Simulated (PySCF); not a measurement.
C3H9Al (SMILES [CH3][Al]([CH3])[CH3]), singlet, at a GFN2-xTB geometry (such geometries of metal compounds can be far from the true shape).

PySCF was given this input:
```python
from pyscf import gto, scf, cc

mol = gto.Mole()
mol.atom = '''
    Al    0.01377557    0.00536366    0.00111920
    C    -1.36712124   -1.42328928   -0.17712821
    H    -1.44959113   -1.80169766   -1.20166716
    H    -2.36933356   -1.07452599    0.09435791
    H    -1.15117922   -2.28740004    0.46050578
    C    -0.16027256    1.69622682   -1.04309429
    H     0.69676512    1.87264152   -1.70193712
    H    -0.23101461    2.58097547   -0.40129179
    H    -1.05181885    1.69770984   -1.67955486
    C     1.56875030   -0.25747259    1.22286490
    H     2.24081454    0.60750024    1.22724421
    H     2.17645426   -1.12614197    0.94751257
    H     1.26311707   -0.42359105    2.26146089
'''
mol.basis = 'sto-3g'
mol.verbose = 3
mol.build()

mf = scf.RHF(mol)
mf.kernel()

mycc = cc.CCSD(mf)
mycc.kernel()
et = mycc.ccsd_t()
print('E(CCSD(T)) = %.10f' % (mycc.e_tot + et))
```

Task: Estimate the nuclear repulsion energy that CCSD(T)/STO-3G run with PySCF returns for this input.

Result: 148.9812 Eh

Task: What T1 diagnostic does CCSD(T)/STO-3G give?

Result: 0.004

Task: Give the SCF-reference Mulliken (on the basis functions themselves) charges in atom order at the level CCSD(T)/STO-3G.

Result: Al1 1.00, C2 -0.41, H3 0.02, H4 0.02, H5 0.03, C6 -0.41, H7 0.02, H8 0.02, H9 0.03, C10 -0.41, H11 0.03, H12 0.02, H13 0.02

Task: What number of basis functions does CCSD(T)/STO-3G give?

Result: 33

Task: Estimate the SCF-reference dipole moment that CCSD(T)/STO-3G returns for this input.

Result: 0.00 D

Task: What is the computed total energy (CCSD(T)/STO-3G)?

Result: -356.7831 Eh
